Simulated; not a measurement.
A set of 12 reactions (ligand exchange), with CCSD(T)/CBS values in kJ/mol:

| reaction | ΔE |
| --- | --- |
| `CN[SiH](O)O` + `[NH2][GeH2][OH]` → `[OH][GeH2][NH][SiH](O)O` + CH₃NH₂ | -27.9 |
| `O[SiH2][SiH3]` + `O[SiH]1C=C1` → `O[SiH2]O[SiH]1C=C1` + SiH₄ | -134.2 |
| `CB[CH](F)[AlH2]` + `OB1CC1` → `[AlH2][O]B1CC1` + `CBCF` | -139.1 |
| `COB(N)O[SiH3]` + `[OH][GeH]([F])[F]` → `[F][GeH]([F])[O][SiH3]` + `COB(N)O` | -8.9 |
| `C[BH][AlH][F]` + CH₃OH → `C[O][AlH][F]` + `BC` | -172.5 |
| `C[SiH2][TeH]` + `OC(F)F` → `C[SiH2]OC(F)F` + H₂Te | -20.6 |
| `B[SiH](F)S` + CH₃OH → `CO[SiH](F)S` + BH₃ | -124.9 |
| `CN([SiH3])B[SiH3]` + `OB(Cl)CF` → `FCB(Cl)O[SiH3]` + `CNB[SiH3]` | -70.9 |
| `C[O][GeH]([Cl])[SeH]` + H₂Se → `[SeH][SeH]` + `C[O][GeH2][Cl]` | 77.7 |
| `CC[SiH2]P` + `C[SeH]` → `C[Se]P` + `CC[SiH3]` | 0.8 |
| `C[Si](F)(F)[O][AlH2]` + `O[SiH3]` → `[AlH2][O][SiH3]` + `C[Si](O)(F)F` | 1.8 |
| `C#CC[SiH3]` + `[SiH3]P` → `[SiH3]P[SiH3]` + `C#CC` | -33.9 |

Computed with an electronic-structure code on PBE0-D4/def2-TZVP structures; ΔE is electronic, products minus reactants. CBS: MP2 limit from def2 TZ/QZ plus the TZ coupled-cluster correction, frozen cores. This one scheme is used for every species. Functionals use def2-TZVPP. B3LYP here is the variant with VWN-RPA as its local correlation; programs differ in this. Elements past krypton have def2 core potentials. For Ge, Se, Te outer-core shells are correlated without core-valence functions, which leaves a few kJ/mol of doubt a bond. Scalar relativity is left out up to krypton. One conformer a species, not always the lowest. Close contacts that the SMILES don't draw, and that count in the energies: S···B 2.08 Å in `B[SiH](F)S`.

(1) Give the mean, mean absolute and largest difference (level minus CCSD(T)/CBS, kJ/mol) for: PBE-D4, B3LYP-D4, B2PLYP, r2SCAN, PBE0, B3LYP, MP2/def2-TZVPP, CCSD(T)/def2-TZVPP, HF/def2-QZVPP, MP2/def2-QZVPP, SCS-MP2/def2-QZVPP, HF/CBS(def2), MP2/CBS(def2), CCSD/CBS(def2). (An estimate is asked.)

The largest T1 diagnostic in the set is 0.014, for `CNB[SiH3]` (customary mark 0.02).

CCSD(T)/CBS is a level of theory with its own doubt, and the functionals carry their triple-zeta basis error, so these figures describe this set and don't rank the functionals.

## Answers

(1) The calculation gave: 
```tsv
level	mean	mean absolute	largest
PBE-D4	11.5	13.5	51.8
B3LYP-D4	-2.2	3.1	-9.9
B2PLYP	-3.8	4.9	-13.9
r2SCAN	2.4	4.6	21.7
PBE0	6.7	9.0	33.4
B3LYP	-3.5	6.3	-17.5
MP2/def2-TZVPP	-1.2	3.2	-11.9
CCSD(T)/def2-TZVPP	-0.3	1.8	-5.9
HF/def2-QZVPP	-19.6	22.7	-73.9
MP2/def2-QZVPP	-1.3	3.1	-11.4
SCS-MP2/def2-QZVPP	-5.0	5.8	-14.6
HF/CBS(def2)	-19.8	22.9	-74.2
MP2/CBS(def2)	-0.9	3.1	-10.4
CCSD/CBS(def2)	-2.6	3.3	-12.0
```

Wall-clock times of runs on species here (3 to 15 atoms): PBE-D4/def2-TZVPP single point (47 runs), 0.3 to 15 s each on 2 to 4 threads, plus one NVIDIA H100 GPU for 2 of the runs; B3LYP-D4/def2-TZVPP single point (47 runs), 0.35 to 14 s each on 2 to 4 threads, plus one NVIDIA H100 GPU for 2 of the runs; PBE0-D4/def2-TZVP relaxation (47 runs), 1.4 s to 2 min each on 2 to 4 threads, plus one NVIDIA H100 GPU for 3 of the runs; PBE0-D4/def2-TZVP vibrational analysis (35 runs), 1.5 s to 3.5 min each on 2 to 4 threads. They ran on various AMD EPYC, Arm Neoverse and Intel Xeon processors (where recorded). Some hosts and some GPUs were shared, so the times are rough. The program was a development build.
